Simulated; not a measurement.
Cu(C2H4)Br (C2H4BrCu), relaxed as a singlet with RKS PBE0-D4/def2-SVP, starting from the GFN2-xTB geometry. Force threshold 0.02 eV/Å.

The relaxation made no stability test and no search for a lower SCF solution.

Start:

```xyz
8

Cu   -0.0404   -0.1477   -1.2088
C    -0.5707   -0.2620    0.7249
C     0.6068    0.4195    0.6072
H    -1.5095    0.2637    0.8384
H    -0.5832   -1.3081    1.0003
H     1.5549   -0.0709    0.7836
H     0.6287    1.5008    0.6232
Br   -0.0867   -0.3953   -3.3689
```

| step | energy (eV) | largest force component (eV/Å) | SCF passes |
| --- | --- | --- | --- |
| 1 | -116794.1760 | 0.704 | 15 |
| 2 | -116794.2249 | 0.234 | 22 |
| 3 | -116794.2324 | 0.137 | 22 |
| 4 | -116794.2335 | 0.031 | 23 |
| 5 | -116794.2336 | 0.008 | 15 |

Force components are those of the run's own axes.

End:

```xyz
8

Cu   -0.034   -0.144   -1.214
C    -0.570   -0.258    0.767
C     0.610    0.426    0.652
H    -1.529    0.268    0.828
H    -0.588   -1.330    0.991
H     1.575   -0.077    0.781
H     0.633    1.521    0.618
Br   -0.096   -0.406   -3.423
```

By distances, no bond broke or formed. The bond that changes most is Cu1–Br8, from 2.17 to 2.22 Å (atoms count from 1).

No frequencies were taken in this run, so the end may be a saddle point.

Hardware: 4 threads of Arm Neoverse V1 on a shared host. Wall time 9 s.
